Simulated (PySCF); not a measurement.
**Simulated characterisation data**

Single conformer, no relativistic terms, one averaged value for each set of equivalent atoms, no solvent. NMR shieldings at PBE0/pcSseg-1/GIAO; structure optimised with GFN2-xTB; PySCF 2.14.

References, each an isolated molecule treated in the same way: TMS for $^{1}$H, $^{13}$C. Splittings of carbon signals by F and P are missing where no couplings were computed. Where no couplings were computed, multiplicities follow the n + 1 count of equivalent neighbours, and m marks all less simple cases (inequivalent or close neighbours, rings, F or P nearby). Shifts are as computed. Against solution values, carbons near 30 ppm lie about +3 ppm off and those near 130 ppm about +5 ppm. Of 1211 compounds with measured shifts, 218 miss one by over three times the rms of a fit or turn the order of signals round; such compounds aren't used in these exercises.

**1.** SMILES C/C(F)=P\C1CCCCC1, C₈H₁₄FP. $^{1}$H NMR (400 MHz, computed): δ 2.51 (m, 3H), 1.89 (m, 2H), 1.85 (m, 1H), 1.80 (m, 2H), 1.76 (m, 1H), 1.34 (m, 2H), 1.31 (m, 2H), 1.23 (m, 1H). $^{13}$C{$^{1}$H} NMR (computed): δ 234.8, 41.6, 36.4, 31.6, 29.8, 24.7.

**2.** `[SiH3]O[SiH2]C1CCC1`, C₄H₁₂OSi₂. $^{1}$H NMR (400 MHz, computed): δ 5.12 (s, 3H), 5.06 (d, 2H), 2.46 (m, 2H), 2.17 (m, 1H), 2.04 (m, 1H), 2.00 (m, 1H), 1.80 (m, 2H). $^{13}$C{$^{1}$H} NMR (computed): δ 21.4 (CH2), 21.0 (CH2), 20.2 (CH).

**3.** `CCC(C)(C)P=C=C(C)F`, C₈H₁₄FP. $^{1}$H NMR (400 MHz, computed): δ 2.34 (m, 3H), 1.68 (m, 2H), 1.26 (m, 6H), 1.16 (t, 3H). $^{13}$C{$^{1}$H} NMR (computed): δ 257.9, 169.6, 48.1, 42.8, 30.4, 22.0, 13.6.

Cost: 3 timed runs behind this (PBE0/pcSseg-1 NMR shielding; inputs of 19 to 24 atoms) took 37 s to 2.7 min of wall time each, on one thread of Arm Neoverse V1 (where recorded). Some hosts were shared with other jobs.
